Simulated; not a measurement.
Values are calculated unless marked as measured or tabulated.
Species: neutral einsteinium. Configuration: [Rn] 5f11 7s1 7p1 (not the ground configuration).

Level of theory: scalar-relativistic Kohn-Sham, LDA (Slater exchange, Perdew-Wang correlation), spin-unpolarised, spherical densities, finite nucleus; Fermi nuclear charge, rms radius 5.85 fm (estimated from 0.836 A^(1/3) + 0.57 fm) (a radial shooting solver on a logarithmic mesh with Libxc functionals).

Energy parts (eV):
total: -919150.70
kinetic: 1116531.08
electron-nucleus: -2360038.79
Hartree: 338613.85
exchange-correlation: -14256.84

Orbitals (lengths in bohr, moments of r in powers of bohr; r(90%) holds 90 % of the orbital's charge):
orbital  occ.  eigenvalue (eV)   <1/r>      <r^2>  r(90%)       <r^4>
1s          2        -138889.1   140.7  0.0002116  0.0228   1.315e-07
2s          2        -26731.80   33.23   0.003129  0.0803  0.00001732
2p          6        -21600.34   26.55   0.002918  0.0799  0.00001708
3s          2        -6905.231   12.16    0.02007   0.195   0.0006091
3p          6        -5504.508   10.31    0.02220   0.207   0.0007711
3d         10        -4420.728   9.473    0.01861   0.195   0.0006017
4s          2        -1831.832   5.330    0.09120   0.406     0.01187
4p          6        -1375.527   4.591     0.1087   0.446     0.01715
4d         10        -963.0917   4.143     0.1176   0.472     0.02108
4f         14        -542.9817   3.805     0.1117   0.476     0.02165
5s          2        -420.4668   2.467     0.3729   0.814      0.1941
5p          6        -274.0183   2.099     0.4811   0.930      0.3294
5d         10        -133.4094   1.759     0.6524    1.10      0.6410
6s          2         -60.1213   1.040      1.824    1.82       4.821
6p          6         -26.6666  0.7928      3.009    2.38       13.96
5f         11          -6.5991   1.173      1.683    1.88       7.154
7s          1          -5.3702  0.3364      15.70    5.50       391.2
7p          1          -1.7366  0.2123      38.67    8.73        2456

The highest occupied level is 7p at -1.737 eV. Summed over all electrons, <r^2> = 108.7 bohr^2, which gives a Langevin (diamagnetic) susceptibility term of -86.1 x 10^-6 cm^3/mol.

Run time: the run behind this took 0.25 s on one thread (processor not recorded).
